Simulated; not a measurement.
The numbers below are computed, except where a source is named.
Problem. All-electron atom: the astatine ion At2+ in [Hg] 6p3 (the NIST ground configuration). Code: a radial shooting solver on a logarithmic mesh with Libxc functionals. Model: scalar-relativistic Kohn-Sham, SCAN, spin-polarised, spherical densities, finite nucleus; open shells are filled with parallel spins first (spin-orbit coupling, left out, can overturn this in heavy ions); meta-GGA in the generalised Kohn-Sham scheme; Fermi nuclear charge, rms radius 5.5391 fm. Some entries of the table are withheld. Estimate them.

| orbital | occ. | eigenvalue (eV) | r(max) (bohr) |
|---|---|---|---|
| 1s up | 1 | -95987.16 | 0.009300 |
| 1s down | 1 | -95987.09 | 0.009300 |
| 2s up | 1 | -17449.75 | 0.05428 |
| 2s down | 1 | -17449.71 | 0.05428 |
| 2p up | 3 | -14844.27 | 0.04555 |
| 2p down | 3 | -14844.21 | 0.04555 |
| 3s up | 1 | -4286.330 | 0.1531 |
| 3s down | 1 | -4286.283 | 0.1531 |
| 3p up | 3 | -3543.383 | 0.1540 |
| 3p down | 3 | -3543.327 | 0.1540 |
| 3d up | 5 | -2817.434 | 0.1258 |
| 3d down | 5 | -2817.371 | 0.1258 |
| 4s up | 1 | -1031.455 | 0.3434 |
| 4s down | 1 | -1031.392 | 0.3435 |
| 4p up | 3 | -787.0907 | 0.3633 |
| 4p down | 3 | -787.0352 | 0.3633 |
| 4d up | 5 | -513.5933 | 0.3683 |
| 4d down | 5 | -513.5112 | 0.3683 |
| 4f up | 7 | -215.5835 | 0.3280 |
| 4f down | 7 | -215.4589 | 0.3280 |
| 5s up | 1 | -208.6519 | 0.7364 |
| 5s down | 1 | -208.6309 | 0.7365 |
| 5p down | 3 | -138.3948 | 0.8210 |
| 5p up | 3 | -138.3111 | 0.8198 |
| 5d up | 5 | -59.4489 | 0.9603 |
| 5d down | 5 | -59.1304 | 0.9605 |
| 6s up | 1 | -38.9195 | 1.709 |
| 6s down | 1 | -36.2106 | 1.682 |
| 6p up | 3 | -24.5910 | (1) |

Solution. 
(1) 6p up r(max) (bohr): 2.060

Time and hardware: the calculation behind this took 0.4 s on one thread of Arm Neoverse V1. The host was shared with other jobs.
